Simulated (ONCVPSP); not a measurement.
**PBE ONCV dataset for astatine (At), scalar-relativistic all-electron reference.**

- Element: At (Z = 85)
- Generator: ONCVPSP 4.0.1
- Type: optimised norm-conserving Vanderbilt (ONCV)
- Functional: PBE
- Relativity: scalar-relativistic
- Frozen core: [Xe] 4f14 5d10
- Valence charge: 7
- Reference configuration: 6s1.75 6p5.25
- Partial waves: 6s: rc 1.65 bohr, ncon 3, nbas 7, qcut 3.3 1/bohr, 2 projectors, debl 4 Ha; 6p: rc 2.05 bohr, ncon 5, nbas 8, qcut 3.6 1/bohr, 2 projectors, debl 3.8 Ha; d scattering state at 0.42 Ha: rc 1.90 bohr, ncon 4, nbas 7, qcut 5.5 1/bohr, 3 projectors, debl 1 Ha
- Local potential: polynomial inside 1.25 bohr (lpopt 5, dvloc0 2 Ha)
- Core correction: Teter function, fcfact 3.25, rcfact 1.45

All-electron outer shells of the reference configuration (PBE, scalar-relativistic, ld1.x):

| shell | level (eV) | outermost node (bohr) | outermost maximum (bohr) |
| --- | --- | --- | --- |
| 5p | -117.25 | 0.46 | 0.82 |
| 5d | -40.02 | 0.49 | 0.97 |
| 6s | -19.61 | 0.93 | 1.70 |
| 6p | -6.83 | 1.07 | 2.16 |

Does the generator finish with these settings?

No. ONCVPSP 4.0.1 stopped with "ERROR pspot: first pseudo wave function has node, program will stop": the optimised pseudo-wave of the first projector has a node, so the radial equation cannot be inverted for a potential. It happened in the d channel.

Run time: the ONCVPSP run behind this lasted 1 s of wall time on one thread (processor not recorded).
